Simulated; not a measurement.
Reactions of CH$_{8}$B$_{2}$SSi, SMILES `CB([SiH3])BS`.

Computed with an electronic-structure code on PBE0-D4/def2-TZVP structures; ΔE is electronic, products minus reactants. CBS: MP2 limit from def2 TZ/QZ plus the TZ coupled-cluster correction, frozen cores. This one scheme is used for every species. Functionals use def2-TZVPP. Each species was taken in one conformer, which may not be the lowest. Close contacts that the SMILES don't draw, and that count in the energies: F···B 1.84 Å in `B[SiH2][SiH2]CF`.

```tsv
reaction	PBE-D4 (eV)	MP2/CBS(def2) (eV)	ωB97X-V (eV)	B2PLYP (eV)	CCSD(T)/CBS(def2) (eV)
`CB([SiH3])BS` + `[CH3][Al]([SiH3])[Cl]` → `[CH3][Al]([Cl])[BH]S` + `CB([SiH3])[SiH3]`	0.47	0.40	0.42	0.44	0.39
`CB([SiH3])BS` + `BOCN` → `BOCBS` + `CB(N)[SiH3]`	-1.82	-1.99	-1.88	-1.94	-1.92
`CB([SiH3])BS` + `O[SiH3]` → `OBS` + `CB([SiH3])[SiH3]`	-0.30	-0.14	-0.23	-0.19	-0.19
`CB([SiH3])BS` + `[NH2][Al]([Cl])[Cl]` → `CB([SiH3])BCl` + `[NH2][Al]([SH])[Cl]`	0.58	0.59	0.57	0.59	0.58
`CB([SiH3])BS` + H–F → `CB(F)[SiH3]` + `BS`	-1.37	-1.42	-1.55	-1.60	-1.44
`CB([SiH3])BS` + PH₃ → `PBS` + `CB[SiH3]`	-0.13	-0.23	-0.17	-0.19	-0.18
`CB([SiH3])BS` + CH₃SH → `CSBS` + `CB[SiH3]`	-0.76	-0.88	-0.80	-0.83	-0.81
`CB([SiH3])BS` + `B[SiH2][SiH](C)F` → `B[SiH2]B(C)[SiH3]` + `C[SiH](F)BS`	0.29	0.25	0.28	0.29	0.24
`CB([SiH3])BS` + `CC[SiH](C)F` → `CCB(C)[SiH3]` + `C[SiH](F)BS`	0.20	0.20	0.20	0.21	0.18
`CB([SiH3])BS` + `B[SiH2][SiH2]CF` → `FC[SiH2]BS` + `B[SiH2]B(C)[SiH3]`	0.48	0.43	0.44	0.40	0.39
```

Largest T1 diagnostic: 0.016, for `PBS`.

Wall times of runs on species here (2 to 16 atoms): PBE-D4/def2-TZVPP single point (27 runs), 0.2 to 7.5 s each on 2 to 4 threads, plus one NVIDIA H100 GPU for one of the runs; PBE0-D4/def2-TZVP vibrational analysis (20 runs), 1.2 s to 4.2 min each on 2 to 4 threads, plus one NVIDIA H100 GPU for one of the runs. They ran on various AMD EPYC, Arm Neoverse and Intel Xeon processors (where recorded). Some hosts and some GPUs were shared, and the program was a development build.
